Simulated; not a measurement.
The numbers below are computed, except where a source is named.
Tb43+, configuration [Ar] 3d4.

Level of theory: Dirac Kohn-Sham, BP86, spin-unpolarised, spherical densities, point nucleus; open shells fill j = l - 1/2 first (a radial shooting solver on a logarithmic mesh with Libxc functionals).

Energy parts (hartree):
| part | energy |
|---|---|
| total | -10229.1758 |
| kinetic | 11315.4247 |
| electron-nucleus | -23031.8966 |
| Hartree | 1659.9998 |
| exchange-correlation | -172.7038 |

Orbitals (lengths in bohr, moments of r in powers of bohr; <r^-3> diverges for s and p1/2; r(90%) holds 90 % of the orbital's charge):
| orbital | occ. | eigenvalue (hartree) | r(90%) | <r^-3> | <r^4> |
|---|---|---|---|---|---|
| 1s1/2 | 2 | -1993.480 | 0.0389 | - | 1.062e-06 |
| 2s1/2 | 2 | -402.6934 | 0.140 | - | 0.0001621 |
| 2p1/2 | 2 | -387.6944 | 0.124 | - | 0.00009967 |
| 2p3/2 | 4 | -359.9381 | 0.133 | 10570 | 0.0001313 |
| 3s1/2 | 2 | -146.9237 | 0.331 | - | 0.005071 |
| 3p1/2 | 2 | -140.9122 | 0.321 | - | 0.004419 |
| 3p3/2 | 4 | -134.3563 | 0.335 | 2597 | 0.005310 |
| 3d3/2 | 4 | -124.9776 | 0.302 | 449.3 | 0.003391 |
| 3d5/2 | 0 | -123.4649 | 0.306 | 398.5 | 0.003588 |
| 4s1/2 | 0 | -74.52716 | 0.617 | - | 0.06388 |
| 4p1/2 | 0 | -71.96124 | 0.614 | - | 0.06212 |
| 4p3/2 | 0 | -69.60117 | 0.635 | 950.6 | 0.07097 |
| 4d3/2 | 0 | -65.75959 | 0.618 | 165.7 | 0.06229 |
| 4d5/2 | 0 | -65.20646 | 0.624 | 145.8 | 0.06465 |
| 4f5/2 | 0 | -61.44817 | 0.562 | 41.34 | 0.04122 |
| 4f7/2 | 0 | -61.26250 | 0.564 | 40.24 | 0.04191 |

The highest occupied level is 3d3/2 at -3400.8 eV. The density falls to 0.001 e/bohr^3 at r = 0.70 bohr. Summed over all electrons, <r^2> = 0.7069 bohr^2, which gives a Langevin (diamagnetic) susceptibility term of -0.56 x 10^-6 cm^3/mol.

The run behind this took 0.1 s of wall time on one thread (processor not recorded).
